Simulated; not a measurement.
Values are calculated unless marked as measured or tabulated.
Sr4+, configuration [Ar] 3d9 4s2 4p4 5s1 (not the ground configuration). Code: a radial shooting solver on a logarithmic mesh with Libxc functionals. Model: scalar-relativistic Kohn-Sham, PBEsol, spin-polarised, spherical densities, point nucleus; open shells are filled with parallel spins first (spin-orbit coupling, left out, can overturn this in heavy ions).

Normalised radial functions P(r) = r R(r), r in bohr:

| r | 4p down |
|---|---|
| 0.002314 | 0.0016 |
| 0.003508 | 0.0034 |
| 0.005318 | 0.0073 |
| 0.008062 | 0.0154 |
| 0.01222 | 0.0317 |
| 0.01867 | 0.0640 |
| 0.02831 | 0.1198 |
| 0.04291 | 0.2035 |
| 0.06505 | 0.2945 |
| 0.09861 | 0.3181 |
| 0.1495 | 0.1531 |
| 0.2284 | -0.2314 |
| 0.3462 | -0.5106 |
| 0.5249 | -0.2219 |
| 0.7956 | 0.5405 |
| 1.206 | 0.9766 |
| 1.843 | 0.6438 |
| 2.794 | 0.1716 |
| 4.235 | 0.0135 |
| 6.42 | 0.0002 |

4p down: eigenvalue -71.325 eV, 2 radial nodes at r = 0.180, 0.599 bohr, <r> = 1.37 bohr, 90 % of the charge inside 2.01 bohr.

The calculation behind this needed 0.17 s of wall time on one thread (processor not recorded).
